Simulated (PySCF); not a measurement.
NMR data simulated for an unnamed compound:

1H NMR (400 MHz, computed): δ 9.26 (s, 1H), 5.00 (s, 2H), 4.06 (s, 3H), 2.65 (s, 3H).

13C{1H} NMR (computed): δ 187.1 (CH), 173.6 (C), 52.1 (CH3), 29.5 (CH3).

- geometry: GFN2-xTB
- σ from GIAO-PBE0/pcSseg-1
- run in PySCF
- gas phase, non-relativistic, a single conformation, equivalent nuclei averaged

Chemical shifts δ = σref − σ; TMS for 1H and 13C, all at this level.

Question: Which of these does the molecule contain: a Si–H bond, an aldehyde, a C≡C triple bond, a benzene ring, an N-methyl group?

Answer: 
- A Si–H bond: yes (δH 5.00 (s)).
- An aldehyde: yes (δC 187.1; δH 9.26 (s)).
- A C≡C triple bond: no.
- A benzene ring: no.
- An N-methyl group: no.

The data belong to `CO[SiH2]/N=C(/C)C=O`, C4H9NO2Si; they needn't prove each group on their own.

Carbon signals by region: 2 in the far downfield region (above 160 ppm), 1 at 50–100 ppm, 1 below 50 ppm. Above 160 ppm: 187.1, aldehyde carbonyl carbon, 173.6, C=N carbon.

Shifts are as computed. Against solution values, carbons near 30 ppm lie about +3 ppm off and those near 130 ppm about +5 ppm. Of 1309 compounds with measured shifts, 239 miss one by over three times the rms of a fit or turn the order of signals round; such compounds aren't used in these exercises. Multiplicities follow the n + 1 count of equivalent neighbours, as no J values were calculated; m marks all less simple cases, F and P coupling included.

Time and hardware: the PBE0/pcSseg-1 NMR shielding run behind this (17 atoms in its input) needed 73 s on one thread of Arm Neoverse N1, with a peak memory of 0.84 GiB. The host was shared with other jobs, which can slow a run.
